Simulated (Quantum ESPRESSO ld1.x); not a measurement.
Values are calculated unless marked as measured or tabulated.
Species: Cm I. Configuration: [Rn] 5f6 6d2 7s2 (not the ground configuration). Level of theory: scalar-relativistic Kohn-Sham, LDA (Slater exchange, Perdew-Wang correlation), spin-polarised, spherical densities, point nucleus; open shells are filled with parallel spins first (ld1.x of Quantum ESPRESSO 7.5).

Unscreened Slater integrals over Kohn-Sham orbitals (cm^-1). They are taken over the spin-up orbitals.

\begin{tabular}{lr}
integral & value \\ \hline
F0(6d,6d) & 71825 \\
F2(6d,6d) & 36768 \\
F4(6d,6d) & 24044 \\
F0(6d,7s) & 61048 \\
G2(6d,7s) & 23698 \\
F0(6d,5f) & 91326 \\
F2(6d,5f) & 27829 \\
F4(6d,5f) & 14368 \\
G1(6d,5f) & 14803 \\
G3(6d,5f) & 11200 \\
G5(6d,5f) & 8468.4 \\
F0(6d,6p) & 86866 \\
F2(6d,6p) & 38782 \\
G1(6d,6p) & 40763 \\
G3(6d,6p) & 25399 \\
F0(7s,7s) & 55284 \\
F0(7s,5f) & 70296 \\
G3(7s,5f) & 3729.8 \\
F0(7s,6p) & 68089 \\
G1(7s,6p) & 6580.6 \\
F0(5f,5f) & 170530 \\
F2(5f,5f) & 84831 \\
F4(5f,5f) & 55399 \\
F6(5f,5f) & 40673 \\
F0(5f,6p) & 135820 \\
F2(5f,6p) & 60235 \\
G2(5f,6p) & 39266 \\
G4(5f,6p) & 29102 \\
F0(6p,6p) & 120230 \\
F2(6p,6p) & 65590 \\
\end{tabular}

Derived for the open shells (J is the average intra-shell exchange parameter used in DFT+U). 5f: F4/F2 = 0.653, F6/F2 = 0.479, J = (286 F2 + 195 F4 + 250 F6)/6435 = 7029 cm^-1. 6d: Racah B = F2/49 - 5 F4/441 = 477.8 cm^-1, C = 35 F4/441 = 1908 cm^-1, C/B = 3.99, F4/F2 = 0.654, J = (F2 + F4)/14 = 4344 cm^-1.

Run time: the calculation behind this took 2.1 s of wall time on one thread (processor not recorded).
